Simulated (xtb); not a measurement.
Intended: O4W (SMILES [O]=[W-2](=[O])(=[O])=[O]), charge -2, singlet, geometry from GFN2-xTB (such geometries of metal compounds can be far from the true shape), xtb with GFN2-xTB with ALPB(water).

The xtb input:
```
$ xtb mol.xyz --gfn 2 --chrg -2 --uhf 0 --alpb water --json

# file mol.xyz
5

W     0.00000000   -0.00000000   -0.00000000
O     1.22151270    0.75059407   -1.05310996
O     0.81207991   -0.92511978    1.28421374
O    -1.02182507   -1.09275821
O    -1.01176754    1.26728392    0.73132977
```

What the program printed (banner, timings and long lists left out):

```
########################################################################
[ERROR] Program stopped due to fatal error
-2- reading geometry input 'mol.xyz' failed
-1- Error: Could not parse coordinates from xyz file
 --> mol.xyz:6:31
  |
6 | O    -1.02182507   -1.09275821
  |                               ^ expected real value
  |
########################################################################
```

Task: Why isn't this the intended calculation, and what should change?

Result: The z coordinate of atom 4 was lost. The program stops before any SCF cycle: `-1- Error: Could not parse coordinates from xyz file`. Mend: give three coordinates.
```diff
-O    -1.02182507   -1.09275821
+O     -1.02182507    -1.09275821    -0.96243355
```
The mended run converges to -19.30981 Eh.
